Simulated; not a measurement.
Fr5+, configuration [Hg] 6p2. Calculated with a radial shooting solver on a logarithmic mesh with Libxc functionals: Dirac Kohn-Sham, PBE, spin-unpolarised, spherical densities, finite nucleus; open shells fill j = l - 1/2 first; Fermi nuclear charge, rms radius 5.6951 fm.

Radial electron density D(r) = 4 pi r^2 rho(r):

| r (bohr) | D(r) (e/bohr) |
|---|---|
| 0.000776 | 11.98 |
| 0.0008962 | 14.68 |
| 0.001043 | 18.13 |
| 0.001205 | 22.05 |
| 0.001403 | 26.97 |
| 0.00162 | 32.46 |
| 0.001886 | 39.22 |
| 0.002178 | 46.58 |
| 0.002515 | 54.88 |
| 0.002928 | 64.60 |
| 0.003382 | 74.59 |
| 0.003937 | 85.67 |
| 0.004547 | 96.30 |
| 0.005293 | 107.1 |
| 0.006113 | 116.3 |
| 0.007117 | 124.1 |
| 0.008219 | 129.1 |
| 0.009492 | 131.2 |
| 0.01105 | 130.2 |
| 0.01276 | 126.6 |
| 0.01486 | 121.5 |
| 0.01716 | 117.2 |
| 0.01997 | 115.6 |
| 0.02307 | 118.8 |
| 0.02685 | 127.9 |
| 0.03101 | 140.7 |
| 0.03582 | 154.3 |
| 0.0417 | 164.2 |
| 0.04815 | 165.4 |
| 0.05606 | 157.0 |
| 0.06474 | 144.2 |
| 0.07537 | 134.0 |
| 0.08704 | 134.3 |
| 0.1013 | 145.1 |
| 0.117 | 156.6 |
| 0.1352 | 157.2 |
| 0.1573 | 140.1 |
| 0.1817 | 115.0 |
| 0.2115 | 96.26 |
| 0.2443 | 95.72 |
| 0.2844 | 106.3 |
| 0.3285 | 110.5 |
| 0.3824 | 97.88 |
| 0.4416 | 74.44 |
| 0.51 | 52.18 |
| 0.5937 | 38.47 |
| 0.6857 | 33.41 |
| 0.7982 | 30.10 |
| 0.9219 | 25.21 |
| 1.073 | 18.64 |
| 1.239 | 12.96 |
| 1.443 | 8.573 |
| 1.666 | 5.686 |
| 1.924 | 3.540 |
| 2.24 | 1.865 |
| 2.587 | 0.8404 |
| 3.012 | 0.2831 |
| 3.479 | 0.07621 |
| 4.05 | 0.01342 |
| 4.677 | 0.001767 |
| 5.445 | 0.0001315 |

D(r) has 4 maxima, at r = 0.00980, 0.0455, 0.127, 0.321 bohr, and minima at 0.0195, 0.0810, 0.227 bohr, inside which lie 2.04, 11.01, 30.07 electrons.

The run behind this needed 0.21 s of wall time on one thread (processor not recorded).
